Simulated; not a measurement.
Results of a calculation; reference values are marked as such.
Species: the radon ion Rn34+. Configuration: [Kr] 4d10 4f6. Level of theory: Dirac Kohn-Sham, LDA (Slater exchange, Perdew-Wang correlation), spin-unpolarised, spherical densities, finite nucleus; open shells fill j = l - 1/2 first; Fermi nuclear charge, rms radius 5.6915 fm (a radial shooting solver on a logarithmic mesh with Libxc functionals).

Spin-orbit splittings of the eigenvalues, e(l+1/2) - e(l-1/2), with zeta = 2 splitting/(2l+1) and mean radii in bohr:

| shell | occ. | splitting (eV) | zeta (eV) | <r> j=l-1/2 | <r> j=l+1/2 |
|---|---|---|---|---|---|
| 2p | 6 | 2748 | 1832 | 0.05104 | 0.06046 |
| 3p | 6 | 625.9 | 417.3 | 0.1528 | 0.1696 |
| 3d | 10 | 131.3 | 52.51 | 0.1468 | 0.1519 |
| 4p | 6 | 175.8 | 117.2 | 0.3413 | 0.3708 |
| 4d | 10 | 34.89 | 13.95 | 0.3635 | 0.3719 |
| 4f | 6 | 9.614 | 2.747 | 0.3487 | 0.3524 |

The calculation behind this took 0.1 s of wall time on one thread (processor not recorded).
